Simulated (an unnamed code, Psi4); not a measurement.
Molecule: C2H2Cl2 (charge 0, singlet). SMILES: Cl/C=C\Cl
Geometry from a B3LYP-D3(BJ)/def2-TZVP (unnamed code) optimisation:
```xyz
6

Cl     1.6740     0.3460    -0.0608
C      0.6009    -0.9985    -0.0230
C     -0.7203    -0.9160     0.0254
Cl    -1.6180     0.5515     0.0597
H      1.0911    -1.9607    -0.0419
H     -1.3262    -1.8099     0.0466
```

wB97X-D/6-31G* beside other levels, property by property. Set-up: six Cartesian d functions in 6-31G* and its kin unless marked 5d; 6-311+G** with 5d, 6d on Na to Ar in the unnamed code; UHF or UKS for open shells; non-relativistic; frozen cores in correlated levels; each state is the SCF solution reached for its charge and spin; spin-orbit terms left out; no dispersion term unless named; atomisation electronic, to ground-state atoms. CBS marks a two-point X^-3 extrapolation of the correlation energy; Hartree-Fock from the larger set. The bracket is a focal-point correction in the basis named. First-principles rows: single points at B3LYP-D3(BJ) geometries (unnamed code), with unscaled harmonic terms from B3LYP/6-31G* at its own minima, enthalpies of formation by atomisation with measured atoms. Levels can end on unlike triplets.

Measured values: CRC Handbook, as tabulated in the package chemicals; NIST CCCBDB, as tabulated in the package chemicals; they hold spin-orbit and core effects, anharmonicity. Coupled cluster (unnamed code) is a level with limits of its own, used here on species with T1 under 0.025 (0.045 for open shells) and stable references: (a) RI-MP2/CBS(aug-cc-pV(T+d)Z,aug-cc-pV(Q+d)Z)+[CCSD(T)-MP2]/aug-cc-pV(T+d)Z; (b) CCSD(T)/CBS(cc-pV(T+d)Z,cc-pV(Q+d)Z).

```csv
property,wB97X-D/6-31G* (Psi4),B3LYP/STO-3G (unnamed code),B3LYP/6-31G* (unnamed code),B3LYP/6-311+G** (unnamed code),to compare with
atomisation energy (kcal/mol),515.9,571.1,510.0,506.2,520.2 coupled cluster (b)
size of the dipole moment (D),2.14,2.41,2.02,1.91,1.90 measured
enthalpy of formation at 298 K (kcal/mol),4.6,-50.7,10.5,14.3,1.1 measured
vertical ionisation energy to the doublet (eV),9.68,8.76,9.52,9.66,9.98 coupled cluster (a)
"vertical triplet-singlet gap, E(triplet) - E(singlet) (eV)",4.17,4.65,4.13,4.08,4.29 coupled cluster (a)
```

As the rows show:
- atomisation energy: wB97X-D/6-31G* lies 4.3 kcal/mol below coupled cluster.
- size of the dipole moment: wB97X-D/6-31G* lies 0.24 D above the measured value.
- enthalpy of formation at 298 K: wB97X-D/6-31G* lies 3.5 kcal/mol above the measured value.
- vertical ionisation energy to the doublet: wB97X-D/6-31G* lies 0.30 eV below coupled cluster.
- vertical triplet-singlet gap, E(triplet) - E(singlet): wB97X-D/6-31G* lies 0.12 eV below coupled cluster.

The properties are those with a value to compare with, at most eight drawn at random. No case is left out for the size of its miss. Left out are saddle points of the reference geometry, anions that the best level run finds unbound, excited spin states, species near biochemistry, cases with under five habitual levels, runs that failed or whose electronic state is in doubt, and table entries that another table contradicts.
